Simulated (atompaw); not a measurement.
Building the PAW (atompaw) potential for germanium (Ge) (PBEsol, scalar-relativistic).

The input file (atompaw 4.2.0.5):

```
Ge 32
GGA-PBESOL scalarrelativistic loggrid 1500 logderivrange -4 5 226
4 4 3 0 0 0
4 1 2
0 0 0
c
c
c
v
c
c
v
v
2
2.00 1.60 1.55 1.20
y
2.2
n
y
0.45
n
y
-1.7
n
custom polynom vanderbiltortho besselshape
bessel
0.70
2.00
2.00
2.00
0.65
0.65
PWSCFOUT
UPFDX 0.0125d0 UPFXMIN -7.d0 UPFZMESH 32.d0
END
```

Command:

```bash
atompaw < Ge.input > Ge.log
```

Output (summary file):

```
[... start of the log left out ...]
   Valence                  :     -312.15185392063961

 PAW parameters:
       lmax =            2
         rc =    1.9997784362637665
        irc =         1062
   rc_shape =    1.6064562000644875
    rc_vloc =    1.5532302349733869
    rc_core =    1.2063826066720638
   Vloc: truncated form - Vps(r)=A.sin(qr)/r for r<rc
   Projector type: polynomial pseudization + Vanderbilt ortho.
   Bessel compensation charge shape zeroed at   1.6065E+00

 Number of basis functions     6
 No.   n  nodes  l      Energy         Cp coeff         Occ
  1    4    3    0   -0.8631498E+00 -0.1129208E+01  0.2000000E+01
  2  999    4    0    0.2200000E+01  0.1593985E-02  0.0000000E+00
  3    4    2    1   -0.2864325E+00  0.3218259E+04  0.2000000E+01
  4  999    3    1    0.4500000E+00  0.6743462E+03  0.0000000E+00
  5    3    0    2   -0.2154422E+01 -0.5032479E+02  0.1000000E+02
  6  999    1    2   -0.1700000E+01 -0.1648971E+02  0.0000000E+00

 Eigenvalues of overlap operator (in the basis of projectors):
    1       -2.59956216E-03
    2        3.75465113E-01
    3        1.00778538E+00
    4        3.16804477E+00
    5        6.81964557E+02
    6        2.59041716E+03

The overlap operator has at least one negative eigenvalue!
It might be not positive definite...
Program is stopping.
This probably means that your projectors are too similar
or that your PAW basis is incomplete.
Advice: try to change your input parameters (f.i. : reference energies).
```

The run stopped because the overlap operator built from these waves and projectors is not positive definite.

The run took about 11 s on one core of a shared server CPU.
